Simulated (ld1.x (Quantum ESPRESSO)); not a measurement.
## tantalum RRKJ: all-electron and pseudo phase curves

| Quantity | Value |
| --- | --- |
| Element | Ta |
| Generator | ld1.x (Quantum ESPRESSO) 7.5 |
| Type | norm-conserving RRKJ (Kleinman–Bylander form) |
| Functional | LDA (PZ) |
| Relativity | scalar-relativistic |
| Frozen core | [Kr] 4d10 |
| Valence charge | 27 |
| Reference configuration | 4f14 5s2 5p6 5d3 6s2 6p0 |
| Partial waves | 5p (bound): rc 1.40 bohr; 5d (bound): rc 2.25 bohr; 4f (bound): rc 0.50 bohr; 5s (bound): rc 1.10 bohr |
| Local potential | the s channel |
| Core correction | Bessel-smoothed model core inside 0.45 bohr |
| rho0 | 0.01 |

Occupied shells without a wave of their own: 6s. They enter only through the test configuration that unscreens the potential, and ld1.x also counts them in the model core charge.

The phase is arctan(r·u′/u) with u = r·R(r), unwrapped; energies in Ry, scanned from -7 to 5 Ry. A pole is an energy at which the radial function vanishes at the test radius. The pseudo phase is shifted by a multiple of π to meet the all-electron one at the reference energy, and phase errors are pseudo minus all-electron; the curves can meet again beyond the range given. Levels narrower than the energy grid can be missing from the lists of poles.

Task: For each channel, where are the poles, and over which energies does the pseudopotential scatter like the atom?

Result:

```
channel  radius (bohr)  reference energy (Ry)  poles, all-electron  poles, pseudo  unbroken range about the reference energy with phases within 0.05 rad  phase error 1 Ry above the reference energy (rad)
      s           2.44                  -5.38          -5.32, 3.47    -5.32, 3.33                                                        the whole range                                             -0.000
      p           2.44                  -2.91                -2.70          -2.70                                                        the whole range                                             -0.000
      d           2.44                  -0.28                 0.73           0.73                                                              below 3.7                                             +0.001
      f           2.44                  -1.83          -1.82, 4.62    -1.82, 4.88                                                              below 1.6                                             +0.001
```

A Bessel basis up to 400 Ry misses an occupied level by 1.43 Ry, so cutoffs and ghosts were not judged. ld1.x takes every shell without a wave as core, so the model core holds the 6s electrons as well and exchange and correlation see them twice. This cancels in the reference configuration, but the file is broken for other ones, and its errors say nothing about a proper core correction.

Phases in the p channel:

| E (Ry) | all-electron | pseudo |
| --- | --- | --- |
| -7.00 | 1.400 | 1.400 |
| -6.48 | 1.391 | 1.391 |
| -5.96 | 1.379 | 1.379 |
| -5.44 | 1.366 | 1.366 |
| -4.92 | 1.347 | 1.347 |
| -4.40 | 1.319 | 1.319 |
| -3.88 | 1.266 | 1.266 |
| -3.36 | 1.068 | 1.068 |
| -2.84 | -1.432 | -1.432 |
| -2.32 | -1.702 | -1.702 |
| -1.80 | -1.776 | -1.777 |
| -1.28 | -1.833 | -1.833 |
| -0.76 | -1.896 | -1.897 |
| -0.24 | -1.985 | -1.986 |
| 0.28 | -2.135 | -2.138 |
| 0.80 | -2.446 | -2.455 |
| 1.32 | -3.147 | -3.169 |
| 1.84 | -3.924 | -3.941 |
| 2.36 | -4.288 | -4.297 |
| 2.88 | -4.455 | -4.461 |
| 3.40 | -4.549 | -4.553 |
| 3.92 | -4.609 | -4.613 |
| 4.44 | -4.652 | -4.656 |
| 4.96 | -4.686 | -4.690 |

Run time: the run behind this took 2.9 s of wall time on one thread (processor not recorded).
